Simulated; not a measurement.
The numbers below are computed, except where a source is named.
S III, configuration [Ne] 3s2 3p2 (the NIST ground configuration). Code: a radial shooting solver on a logarithmic mesh with Libxc functionals. Model: non-relativistic Kohn-Sham, r2SCAN, spin-polarised, spherical densities, point nucleus; open shells are filled with parallel spins first; meta-GGA in the generalised Kohn-Sham scheme.

X-ray form factor f0, the Fourier transform of the density (f0(0) = 14):

sin(theta)/lambda (1/angstrom),f0 (electrons)
0.05,13.731
0.1,13.002
0.15,12.000
0.2,10.932
0.25,9.950
0.3,9.120
0.4,7.896
0.5,7.007
0.6,6.224
0.8,4.760
1,3.548
1.25,2.518
1.5,1.926
2,1.406

Timing: the run behind this needed 0.12 s of wall time on one thread of Intel Xeon Platinum 8488C. The host was shared, so the time is rough.
